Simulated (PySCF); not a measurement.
4-mercaptobutyric acid (SMILES C(=O)(O)CCCS)

Geometry (Å), atoms numbered from 1 in this order:
```xyz
15

O    -1.9087    0.7545    0.5741
C    -1.6949    0.1059   -0.4185
O    -2.5690    0.0357   -1.4302
C    -0.4591   -0.7062   -0.6896
C     0.5458   -0.6815    0.4482
C     1.2291    0.6641    0.6542
S     2.1463    1.2911   -0.7881
H    -3.3251    0.5879   -1.1778
H    -0.7832   -1.7325   -0.9251
H    -0.0021   -0.3163   -1.6157
H     1.3092   -1.4556    0.2644
H     0.0406   -0.9521    1.3903
H     0.4757    1.4376    0.8647
H     1.9034    0.6270    1.5224
H     3.0715    0.3064   -0.8291
```

Computed with TDDFT CAM-B3LYP/aug-cc-pVDZ excited states, vertical, gas phase (PySCF). Geometry: PBE0-D3(BJ)/def2-SVP.

(1) Give the one- and two-photon strengths of the lowest singlets.

Answers

(1) δ for parallel linear polarisation; σ at the peak of a Lorentzian of half width 0.1 eV, single beam; Ω is circular over linear.
```csv
state,E (eV),f,photon λ (nm),δ (au),σ (GM),Ω,main
S1,5.44,0.011,456,10.4,0.11,1.43,"HOMO→LUMO 0.39, HOMO→LUMO+1 0.15"
S2,5.94,0.001,417,0.16,0.00,1.20,"HOMO−1→LUMO+4 0.31, HOMO−1→LUMO+5 0.26"
S3,6.09,0.026,407,48,0.65,1.50,"HOMO→LUMO+3 0.27, HOMO→LUMO+6 0.18"
S4,6.77,0.019,366,88.5,1.49,1.31,"HOMO→LUMO+4 0.32, HOMO→LUMO+1 0.30"
S5,6.82,0.022,364,56.2,0.96,1.30,"HOMO→LUMO+3 0.37, HOMO→LUMO 0.23"
S6,6.94,0.004,358,281,4.95,0.34,"HOMO→LUMO+2 0.24, HOMO→LUMO+3 0.18"
```

Among these, the strongest one-photon state is S3, the strongest two-photon state S6, with a dipole change of 9.5 D (relaxed, norm of the difference vector).

Timing: the PySCF run behind this (15 atoms in its input) took 70 s (wall time) on one thread of Arm Neoverse V2. The host was shared, so the time is rough.
